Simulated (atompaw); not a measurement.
# strontium (Sr): PAW (atompaw) pseudisation with PBEsol, scalar-relativistic reference atom.

- Element: Sr (Z = 38)
- Generator: atompaw 4.2.0.5
- Type: PAW
- Functional: PBEsol
- Relativity: scalar-relativistic
- Frozen core: [Kr]
- Valence charge: 2
- Reference configuration: 4d0 5s1 5p0 (charge +1)
- Partial waves: 5s (bound): rc 3.00 bohr; 5s channel at -0.3 Ry: rc 3.00 bohr; 5p (bound, empty): rc 3.00 bohr; 5p channel at 0.55 Ry: rc 3.00 bohr; 4d (bound, empty): rc 2.70 bohr; 4d channel at 0.25 Ry: rc 2.70 bohr
- Local potential: vpsmatchnc scheme with l = 3 at -0.5 Ry, radius 2.05 bohr
- Core correction: smooth core density matched at 2.70 bohr
- Augmentation charge: besselshape compensation charge, radius 2.70 bohr; PAW radius 3.00 bohr; waves and projectors: custom polynom vanderbiltortho

All-electron outer shells of the reference configuration (PBEsol, scalar-relativistic, ld1.x):

```json
{"shell": "4p", "level (eV)": "-29.11", "outermost node (bohr)": "0.61", "outermost maximum (bohr)": "1.33"}
{"shell": "5s", "level (eV)": "-8.34", "outermost node (bohr)": "1.64", "outermost maximum (bohr)": "3.45"}
{"shell": "4d", "level (eV)": "-6.79", "outermost node (bohr)": "0.65", "outermost maximum (bohr)": "1.99"}
{"shell": "5p", "level (eV)": "-5.40", "outermost node (bohr)": "1.92", "outermost maximum (bohr)": "4.26"}
```

Calculated quality:

| Item | Value |
| --- | --- |
| Cutoffs needed | 6 Ry and 6 Ry (the cutoffs (Ry, on a coarse ladder) from which the occupation-weighted sum of valence levels, in a spherical-Bessel basis at the reference potential, stays within 10 and 1 mRy of its value at 400 Ry) The cutoffs count occupied waves only; the empty 4d level needs 10 Ry at the loose tolerance. |
| Ghost test | ghost states, extra bound levels that the all-electron valence spectrum of the same l lacks: s at -55.9 eV, p at -30.4 eV; a true bound ghost makes a file unfit for plane-wave use (spherical-Bessel basis up to 400 Ry, 20 bohr box) |
| Lowest eigenvalue of the overlap operator | 0.40 (s channel) |
| Overlap eigenvalues printed by atompaw (projector basis) | 0.0416, 6.51, 6.87, 1.56e+03, 2.44e+03, 2.81e+03 |
| Share of each valence orbital outside the PAW sphere | 5s 75 %, 5p 90 %, 4d 37 % |

Generation and tests took about 3.4 s on one core of a shared server CPU.
